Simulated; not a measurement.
Reaction (redistribution): `P[SiH]1CC1` + `PS` → `S[SiH]1CC1` + `PP`

Computed with an electronic-structure code on PBE0-D4/def2-TZVP structures; ΔE is electronic, products minus reactants. CCSD(T)/CBS is the MP2 limit (def2-TZVPP, def2-QZVPP) plus CCSD(T) − MP2 in def2-TZVPP, frozen cores. This one scheme is used for every species. Functionals use def2-TZVPP. B3LYP here is the variant with VWN-RPA as its local correlation; programs differ in this. HSE06 is defined as in plane-wave codes. Each species was taken in one conformer, which may not be the lowest.

```json
{"level": "LDA (SPW92)", "ΔE (kJ/mol)": "-25.1", "difference from CCSD(T)/CBS": "2.8"}
{"level": "PBE-D4", "ΔE (kJ/mol)": "-24.8", "difference from CCSD(T)/CBS": "3.1"}
{"level": "revPBE-D4", "ΔE (kJ/mol)": "-25.0", "difference from CCSD(T)/CBS": "2.9"}
{"level": "BLYP-D4", "ΔE (kJ/mol)": "-26.3", "difference from CCSD(T)/CBS": "1.6"}
{"level": "B97M-V", "ΔE (kJ/mol)": "-28.3", "difference from CCSD(T)/CBS": "-0.4"}
{"level": "PBE0-D4", "ΔE (kJ/mol)": "-25.7", "difference from CCSD(T)/CBS": "2.2"}
{"level": "B3LYP-D4", "ΔE (kJ/mol)": "-26.9", "difference from CCSD(T)/CBS": "1.0"}
{"level": "r2SCANh-D4", "ΔE (kJ/mol)": "-27.6", "difference from CCSD(T)/CBS": "0.3"}
{"level": "r2SCAN0-D4", "ΔE (kJ/mol)": "-27.7", "difference from CCSD(T)/CBS": "0.2"}
{"level": "HSE06-D4", "ΔE (kJ/mol)": "-25.7", "difference from CCSD(T)/CBS": "2.2"}
{"level": "BHLYP-D4", "ΔE (kJ/mol)": "-27.9", "difference from CCSD(T)/CBS": "0.0"}
{"level": "ωB97X-V", "ΔE (kJ/mol)": "-26.7", "difference from CCSD(T)/CBS": "1.2"}
{"level": "ωB97M-V", "ΔE (kJ/mol)": "-28.2", "difference from CCSD(T)/CBS": "-0.3"}
{"level": "B2PLYP", "ΔE (kJ/mol)": "-28.0", "difference from CCSD(T)/CBS": "-0.1"}
{"level": "PBE-QIDH", "ΔE (kJ/mol)": "-27.7", "difference from CCSD(T)/CBS": "0.2"}
{"level": "PBE", "ΔE (kJ/mol)": "-24.8", "difference from CCSD(T)/CBS": "3.1"}
{"level": "revPBE", "ΔE (kJ/mol)": "-24.7", "difference from CCSD(T)/CBS": "3.2"}
{"level": "BLYP", "ΔE (kJ/mol)": "-26.2", "difference from CCSD(T)/CBS": "1.7"}
{"level": "r2SCAN", "ΔE (kJ/mol)": "-27.6", "difference from CCSD(T)/CBS": "0.3"}
{"level": "PBE0", "ΔE (kJ/mol)": "-25.8", "difference from CCSD(T)/CBS": "2.1"}
{"level": "B3LYP", "ΔE (kJ/mol)": "-26.9", "difference from CCSD(T)/CBS": "1.0"}
{"level": "r2SCANh", "ΔE (kJ/mol)": "-27.7", "difference from CCSD(T)/CBS": "0.2"}
{"level": "r2SCAN0", "ΔE (kJ/mol)": "-27.8", "difference from CCSD(T)/CBS": "0.1"}
{"level": "HSE06", "ΔE (kJ/mol)": "-25.8", "difference from CCSD(T)/CBS": "2.1"}
{"level": "BHLYP", "ΔE (kJ/mol)": "-28.0", "difference from CCSD(T)/CBS": "-0.1"}
{"level": "CAM-B3LYP", "ΔE (kJ/mol)": "-27.5", "difference from CCSD(T)/CBS": "0.4"}
{"level": "LC-ωPBE", "ΔE (kJ/mol)": "-26.6", "difference from CCSD(T)/CBS": "1.3"}
{"level": "HF/def2-SVP", "ΔE (kJ/mol)": "-33.6", "difference from CCSD(T)/CBS": "-5.7"}
{"level": "MP2/def2-SVP", "ΔE (kJ/mol)": "-33.5", "difference from CCSD(T)/CBS": "-5.6"}
{"level": "CCSD/def2-SVP", "ΔE (kJ/mol)": "-32.7", "difference from CCSD(T)/CBS": "-4.8"}
{"level": "CCSD(T)/def2-SVP", "ΔE (kJ/mol)": "-32.5", "difference from CCSD(T)/CBS": "-4.6"}
{"level": "HF/def2-TZVPP", "ΔE (kJ/mol)": "-29.6", "difference from CCSD(T)/CBS": "-1.7"}
{"level": "MP2/def2-TZVPP", "ΔE (kJ/mol)": "-29.7", "difference from CCSD(T)/CBS": "-1.8"}
{"level": "CCSD/def2-TZVPP", "ΔE (kJ/mol)": "-29.1", "difference from CCSD(T)/CBS": "-1.2"}
{"level": "CCSD(T)/def2-TZVPP", "ΔE (kJ/mol)": "-28.8", "difference from CCSD(T)/CBS": "-0.9"}
{"level": "HF/def2-QZVPP", "ΔE (kJ/mol)": "-29.1", "difference from CCSD(T)/CBS": "-1.2"}
{"level": "MP2/def2-QZVPP", "ΔE (kJ/mol)": "-29.0", "difference from CCSD(T)/CBS": "-1.1"}
{"level": "SCS-MP2/def2-QZVPP", "ΔE (kJ/mol)": "-28.9", "difference from CCSD(T)/CBS": "-1.0"}
{"level": "HF/CBS(def2)", "ΔE (kJ/mol)": "-29.0", "difference from CCSD(T)/CBS": "-1.1"}
{"level": "CCSD/CBS(def2)", "ΔE (kJ/mol)": "-28.2", "difference from CCSD(T)/CBS": "-0.3"}
{"level": "CCSD(T)/CBS", "ΔE (kJ/mol)": "-27.9", "difference from CCSD(T)/CBS": "0"}
```

Task: What do rigid-rotor, harmonic-oscillator terms from PBE0-D4/def2-TZVP frequencies (298.15 K, 1 bar) make of the CCSD(T)/CBS value? (Best estimate.)

Result: The calculation gave: ΔZPE = -1.1 kJ/mol, ΔH = -28.7 kJ/mol, ΔS = 0 J/(mol·K), ΔG = -28.7 kJ/mol.

Largest T1 diagnostic among the species: 0.014.

Leaving LDA and LC-ωPBE aside and taking each functional with its dispersion term where it has one, the values spread over 3.5 kJ/mol, from B97M-V to PBE-D4. At CCSD(T), def2-SVP lies −4.6 kJ/mol from the extrapolated value and def2-TZVPP −0.9 kJ/mol.

CCSD(T)/CBS has its own doubt, a few kJ/mol and more with outer-core shells, so smaller differences from it don't rank the levels.

Wall times of runs on species here (5 to 11 atoms): revPBE-D4/def2-TZVPP single point (4 runs), 0.8 to 3.2 s each; CCSD(T)/def2-SVP single point (4 runs), 0.35 to 4.4 s each; B3LYP-D4/def2-TZVPP single point (4 runs), 1.5 to 7.5 s each; wB97X-V/def2-TZVPP single point (4 runs), 3.1 to 13 s each; MP2/def2-QZVPP single point (2 runs), 32 to 33 s each; PBE0-D4/def2-TZVP vibrational analysis (4 runs), 17 s to 3.8 min each. They ran on 2 threads of Arm Neoverse V1 or Intel Xeon at 2.6 GHz (where recorded). Some hosts were shared with other jobs. The program was a development build.
